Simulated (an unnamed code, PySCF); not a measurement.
H₄FInO₃ (SMILES O.[OH][In]([OH])[F]), singlet, at a GFN2-xTB geometry (such geometries of metal compounds can be far from the true shape) (all electrons, no relativity). Base run: CASSCF(6,4)/STO-3G in PySCF.

Input for PySCF:
```python
from pyscf import gto, scf, mcscf
import numpy

mol = gto.Mole()
mol.atom = '''
    In    0.10387640   -0.13097658   -0.11638924
    F     1.20799444    1.35050196    0.58745738
    O     0.89721579   -1.87194896    0.16155692
    H     1.60999770   -1.80093634    0.79549963
    O    -1.19386747    0.18557305   -1.52381122
    H    -1.10524780   -0.47772294   -2.20603586
    O    -1.40333027    0.89640788    1.31667117
    H    -2.03058330    1.21297532    0.65372794
    H    -0.83620485    1.64876290    1.53743006
'''
mol.basis = 'sto-3g'
mol.verbose = 3
mol.build()

mf = scf.RHF(mol)
mf.kernel()
mc = mcscf.CASSCF(mf, 4, 6)
mc.fix_spin_(ss=0.0)
mc.kernel()
occ = numpy.linalg.eigvalsh(mc.fcisolver.make_rdm1(mc.ci, mc.ncas, mc.nelecas))[::-1]
ss = mc.fcisolver.spin_square(mc.ci, mc.ncas, mc.nelecas)[0]
print('natural occupations', occ.round(4), ' <S^2>', round(ss, 4))
```

Programs used: unnamed code, PySCF; a row that names a program was run with it.

The base run was repeated with changes; each row names its change, and settings that it needs were set with it.

```csv
change,ΔE vs base (mEh),natural occupations,<S^2> of the state,outcome
base,0.000,2.00 2.00 1.97 0.03,0.00,converged
conv_tol = 1e-5,0.000,2.00 2.00 1.97 0.03,0.00,converged
state_average = 2 states,[?],-,-,converged
"active space = 2 electrons, 3 orbitals",0.215,1.97 0.03 0.00,0.00,converged
"active space = 8 electrons, 6 orbitals",[?],[?],0.00,converged
"code = unnamed; correction = SC-NEVPT2, all electrons",-143.2,-,-,converged
"active space = 8 electrons, 8 orbitals",[?],[?],0.00,converged
fix_spin_ = off,0.000,2.00 2.00 1.97 0.03,0.00,converged
orbitals = fixed (CASCI); correction = SC-NEVPT2,-142.6,2.00 2.00 2.00 0.00,0.00,converged
start = MP2 natural orbitals,-,-,-,not converged
solver = newton,0.000,2.00 2.00 1.97 0.03,0.00,converged
```

Problem. What belongs in the gaps?

Solution. 
- state_average = 2 states, ΔE vs base (mEh): 9.245
- active space = 8 electrons, 6 orbitals, ΔE vs base (mEh): -20.877
- active space = 8 electrons, 6 orbitals, natural occupations: 2.00 2.00 1.98 1.96 0.04 0.02
- active space = 8 electrons, 8 orbitals, ΔE vs base (mEh): -60.525
- active space = 8 electrons, 8 orbitals, natural occupations: 1.98 1.97 1.97 1.96 0.05 0.03 0.02 0.02

Active orbitals are taken around the Fermi level unless the row says otherwise; CASSCF can end in different local minima, and two programs can end on different orbitals. State-averaged rows give the lowest state.
